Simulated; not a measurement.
Total energies of Mg(CN)2 (MgC₂N₂) from the program at CCSD(T)/def2-TZVPP, gas phase (1 Eh = 27.2114 eV = 2625.5 kJ/mol). The reference geometry is relaxed at PBE0-D4/def2-SVP.

```xyz
5

Mg   -0.002   -0.007    0.002
C    -1.359    0.649    1.365
N    -2.132    1.027    2.147
C     1.358   -0.652   -1.364
N     2.135   -1.016   -2.150
```

| state | geometry | energy (Eh) |
| --- | --- | --- |
| charge 0 singlet | reference | -385.24173 |
| charge 1 doublet | reference | -384.77702 |
| free Mg atom (singlet) | – | -199.80870 |
| free C atom (triplet) | – | -37.78103 |
| free N atom (quartet) | – | -54.51594 |

Correlated methods freeze 5 core orbitals; core or outer-core shells of Mg are correlated, in sets that lack core-valence functions.

Q: Work out the vertical ionisation energy to the doublet.

A: E(charge 1 doublet) − E(charge 0 singlet) = -384.77702 − (-385.24173) = 0.46471 Eh = 12.65 eV.

Q: What is the binding energy per atom against free atoms?

A: Atoms: 1 × (-199.80870) + 2 × (-37.78103) + 2 × (-54.51594) = -384.40264 Eh. Binding: -384.40264 − (-385.24173) = 0.83909 Eh = 22.83 eV, or 4.57 eV for each of 5 atoms (no zero-point energy, no counterpoise term).

Cost: of two timed runs behind this (CCSD(T)/def2-TZVPP single point; inputs of 5 atoms), the shorter took 20 s of wall time and the longer 2.8 min, on 4 threads of AMD EPYC 7B13. Launch command: `dft run in.yaml --threads 4 --pin off --events-out ev --progress --plain --max-ram 3916MiB`. The hosts were shared, so the times are rough. The program was a development build.
